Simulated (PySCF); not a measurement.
**From computed data to an observable: dipole moment from atomic charges**

Ga(H)2(Me) (CH5Ga), SMILES [CH3][GaH2]. Atoms are numbered in the order given.

```xyz
7

Ga     0.0051    -0.2005    -0.3606
H     -1.3208    -0.3423    -1.1932
H      1.3327    -0.8065    -0.9434
C     -0.0140     0.7495     1.3693
H     -0.0720     1.8277     1.1823
H      0.8822     0.5581     1.9614
H     -0.8964     0.4803     1.9554
```
Charge 0, spin multiplicity 1.

Geometry: TPSSh-D3(BJ)/def2-TZVP.

Charges (e) from CAM-B3LYP/def2-TZVPD in PySCF:

```csv
atom,IAO,ESP fit
Ga1,0.590,0.745
H2,-0.155,-0.261
H3,-0.154,-0.258
C4,-0.739,-0.606
H5,0.156,0.131
H6,0.149,0.123
H7,0.153,0.127
```

The dipole moment of the full density is (-0.003, 0.308, 0.562) D, 0.64 D in size.

Q: What dipole moment does each set of point charges give, and which comes closer to that of the density as a vector?

A: 
μ = Σ q r, and 1 e Å = 4.8032 D.
IAO: Σ q r = (-0.004, -0.053, -0.119) e Å, |μ| = 0.62 D.
ESP fit: Σ q r = (-0.002, 0.063, 0.101) e Å, |μ| = 0.57 D.
The ESP fit comes closer: it points the same way as the density's dipole. IAO matches the size only by chance, since its dipole points the opposite way. Point charges leave out the atoms' own dipoles (lone pairs, polarised bonds); fits to the potential absorb them, partitions of the density don't.
